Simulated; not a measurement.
Reactions of B$_{2}$H$_{5}$NSi, SMILES `NB1B[SiH2]1`.

Computed with an electronic-structure code on PBE0-D4/def2-TZVP structures; ΔE is electronic, products minus reactants. CCSD(T)/CBS adds triple-zeta CCSD(T) − MP2 to the extrapolated MP2 energy (def2 sets, frozen cores). This one scheme is used for every species, atoms too. DFT in def2-TZVPP. No spin–orbit coupling; open shells (•) take unrestricted orbitals. Spin–orbit coupling would lower the free atoms: a little for B, Si. def2 core potentials past Kr. Bonds to Ga, Te are less sure, by a few kJ/mol each and by 10 to 20 or more in all where they break to atoms, as the def2 sets lack core-valence functions. Scalar relativity is left out up to krypton. One conformer a species, not always the lowest.

| reaction | PBE-D4 (eV) | B2PLYP (eV) | CCSD(T)/CBS(def2) (eV) |
| --- | --- | --- | --- |
| `NB1B[SiH2]1` + `[GaH3]` → `[GaH2][B]1B[SiH2]1` + NH₃ | 0.68 | 0.76 | 0.53 |
| `NB1B[SiH2]1` + H–F → `FB1B[SiH2]1` + NH₃ | -0.20 | -0.24 | -0.19 |
| `NB1B[SiH2]1` + H₂ → `B1B[SiH2]1` + NH₃ | 0.97 | 0.94 | 0.83 |
| `NB1B[SiH2]1` + SiH₄ → `[SiH3]B1B[SiH2]1` + NH₃ | 0.89 | 1.01 | 0.81 |
| `NB1B[SiH2]1` + CH₄ → `CB1B[SiH2]1` + NH₃ | 1.07 | 1.12 | 1.02 |
| `NB1B[SiH2]1` → 2 B• + 5 H• + N• + Si• | 32.42 | 31.33 | 31.32 |
| `NB1B[SiH2]1` + `C[B]([GaH2])[TeH]` → `[GaH2][B]1B[SiH2]1` + `CB(N)[TeH]` | -0.46 | -0.53 | -0.63 |
| `NB1B[SiH2]1` + `CC(C)(C)N` → `B1B[SiH2]1` + `CC(C)(C)NN` | 2.73 | 2.86 | 2.73 |

Largest T1 diagnostic: 0.016, for `FB1B[SiH2]1`.

Wall times of runs on species here (2 to 18 atoms): PBE-D4/def2-TZVPP single point (16 runs), 0.1 to 6.5 s each; PBE0-D4/def2-TZVP vibrational analysis (14 runs), 0.15 s to 5.1 min each. They ran on 2 to 4 threads of various AMD EPYC, Arm Neoverse and Intel Xeon processors (where recorded). Some hosts were shared with other jobs. The program was a development build.
